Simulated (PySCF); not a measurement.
# Field gradients at the hydrogen positions

Compound: C4H9FGe.
Geometry (PBE0-D3(BJ)/def2-SVP, Å), atoms numbered from 1 in this order:
```xyz
15
C4H9FGe angstrom
C     -1.551    1.338   -0.439
C     -0.934    0.203   -0.090
C     -1.432   -1.162   -0.457
Ge     0.708    0.345    0.937
C      2.267   -0.295   -0.022
F      0.937    2.066    1.192
H     -2.476    1.325   -1.030
H     -1.157    2.316   -0.145
H     -2.359   -1.110   -1.049
H     -1.639   -1.770    0.441
H     -0.685   -1.720   -1.047
H      0.591   -0.275    2.345
H      3.180   -0.120    0.564
H      2.176   -1.374   -0.215
H      2.353    0.230   -0.985
```

Level: PBE0/pcSseg-1 (PySCF, non-relativistic); Q(2H) = 0.00286 b; rigid geometry, the same for H and D, with no vibrational averaging.

Question: Rank these positions by the coupling χzz of a deuteron there, largest first.
A. H12 (Ge–H hydrogen)
B. H11 (methyl hydrogen)
C. H15 (methyl hydrogen)

Answer: C (200 kHz), B (193 kHz), A (87 kHz).

Q: What are Vzz, η and χzz (234.96 MHz × Q × Vzz) at all hydrogens?

A: 
| atom | bonded to | bond length (Å) | Vzz (au) | η | χzz (kHz) |
| --- | --- | --- | --- | --- | --- |
| H7 | C1 | 1.097 | 0.2996 | 0.05 | 201 |
| H8 | C1 | 1.094 | 0.2979 | 0.05 | 200 |
| H9 | C3 | 1.101 | 0.2904 | 0.03 | 195 |
| H10 | C3 | 1.104 | 0.2865 | 0.03 | 193 |
| H11 | C3 | 1.103 | 0.2873 | 0.03 | 193 |
| H12 | Ge4 | 1.543 | 0.1301 | 0.04 | 87 |
| H13 | C5 | 1.099 | 0.2988 | 0.02 | 201 |
| H14 | C5 | 1.101 | 0.2978 | 0.01 | 200 |
| H15 | C5 | 1.099 | 0.2979 | 0.02 | 200 |

Q: Average by the element that carries the hydrogen.

A: on C: 198 kHz over 8 positions, mean bond length 1.100 Å; on Ge: 87 kHz over 1 position, mean bond length 1.543 Å.

Q: How does χzz go with the bond length over the 8 C–H bonds?

A: A straight-line fit has a slope of -9.4 kHz for each 0.01 Å, with a correlation coefficient of -0.79, over lengths from 1.094 to 1.104 Å.

One conformer (not necessarily the lowest) at the PBE0-D3(BJ)/def2-SVP geometry, without solvent, vibrations or thermal averaging. The calculation is non-relativistic, for germanium too. These gradients aren't converged with respect to the basis.

The PBE0/pcSseg-1 NMR shielding run behind this (15 atoms in its input) took 18 s (wall time) on one thread of Arm Neoverse V2, with a peak memory of 0.99 GiB. The host was shared, so the time is rough.
